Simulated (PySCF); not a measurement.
B(CNMe)F3, C₂H₃BF₃N.
Geometry (PBE0-D3(BJ)/def2-SVP, Å), atoms numbered from 1 in this order:
```xyz
10
C2H3BF3N angstrom
B      0.032   -0.066   -2.210
C      0.015   -0.019   -0.453
N      0.004    0.007    0.702
C     -0.006    0.049    2.110
H     -1.038   -0.060    2.473
H      0.402    1.010    2.451
H      0.608   -0.772    2.505
F      1.359   -0.156   -2.510
F     -0.556    1.111   -2.563
F     -0.695   -1.180   -2.502
```

Computed, not measured: TDDFT CAM-B3LYP/def2-SVPD, vertical, gas phase, core orbitals frozen in the response (PySCF).

Transition dipole moments from the ground state, in atomic units and in the frame of the coordinates above (overall signs are arbitrary), for the states with f of 0.002 or more among the lowest 7:

```
state  E (eV)      μx      μy      μz
   S2   8.190   0.133  -0.033   0.001
   S3   8.190  -0.043  -0.141   0.003
   S4   8.337  -0.247  -0.231   0.002
   S5   8.338   0.237  -0.249   0.005
   S6   8.650  -0.137   0.147  -0.004
   S7   8.651   0.147   0.137  -0.002
```

What oscillator strength does each state have?

f = (2/3) ΔE |μ|² with ΔE in hartree (27.2114 eV).

| state | \|μ\|² (au) | \|μ\| (D) | f |
| --- | --- | --- | --- |
| S2 | 0.019 | 0.35 | 0.004 |
| S3 | 0.022 | 0.37 | 0.004 |
| S4 | 0.114 | 0.86 | 0.023 |
| S5 | 0.118 | 0.87 | 0.024 |
| S6 | 0.040 | 0.51 | 0.009 |
| S7 | 0.040 | 0.51 | 0.009 |

How is the summed strength of these states shared among x, y and z?

(2/3) Σ ΔE μα² gives 0.036 for x, 0.036 for y and 0.000 for z, 0.073 in all.

What peak molar absorption coefficient would the strongest computed level give as a lone Gaussian band 0.4 eV wide at half height?

ε(max) = 2.175×10⁸ f / FWHM, with the width in cm⁻¹. S4/S5 (f summed): 2.175×10⁸ × 0.0474 / 3226 ≈ 3200 L mol⁻¹ cm⁻¹.

S2/S3, S4/S5 and S6/S7 coincide within about 0.01 eV; within a degenerate level the directions of the single components are arbitrary.

A run of the TDDFT CAM-B3LYP/def2-SVPD calculation behind this (10 atoms in its input) needed 30 s (wall time) on one thread of Arm Neoverse V2, with a peak memory of 0.83 GiB. The host was shared with other jobs, which can slow a run.
